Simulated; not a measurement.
The numbers below are computed, except where a source is named.
Effect of the nuclear size on neutral meitnerium, [Rn] 5f14 6d7 7s2. Code: a radial shooting solver on a logarithmic mesh with Libxc functionals. Model: Dirac Kohn-Sham, BLYP, spin-unpolarised, spherical densities, finite nucleus; open shells fill j = l - 1/2 first; Fermi nuclear charge, rms radius 6.02 fm. The rms radius is varied about that value; shifts are against it.

| rms radius (fm) | total energy shift (eV) | density at nucleus (e/bohr^3) | 1s1/2 shift (meV) | 2s1/2 shift (meV) | 6s1/2 shift (meV) | 6p1/2 shift (meV) | 7s1/2 shift (meV) | 6d5/2 shift (meV) | 7p1/2 (empty) shift (meV) |
|---|---|---|---|---|---|---|---|---|---|
| 5.3815 | -396 | 2.947e+07 | -143000 | -29400 | -133 | -13.3 | -12.3 | 5.40 | 0.851 |
| 5.6825 | -210 | 2.812e+07 | -76000 | -15600 | -70.7 | -7.09 | -6.50 | 2.86 | 0.450 |
| 6.0196 | 0 | 2.675e+07 | 0.000 | 0.000 | 0.000 | 0.000 | 0.000 | 0.000 | 0.000 |
| 6.3386 | 201 | 2.559e+07 | 72500 | 14900 | 67.4 | 6.79 | 6.19 | -2.73 | -0.428 |
| 6.9948 | 617 | 2.349e+07 | 223000 | 45800 | 207 | 21.0 | 19.0 | -8.40 | -1.31 |

Slopes of the eigenvalues against <r^2> in GHz/fm^2, as finite differences over the two radii next to the reference (eigenvalue slopes, not the field-shift constants of lines): 1s1/2 4550000, 2s1/2 935000, 6s1/2 4230, 6p1/2 425, 7s1/2 389, 6d5/2 -171, 7p1/2 (empty) -26.9.

Cost: 5 timed runs behind this took 0.24 to 0.31 s of wall time each (median 0.24 s), on one thread (processor not recorded).
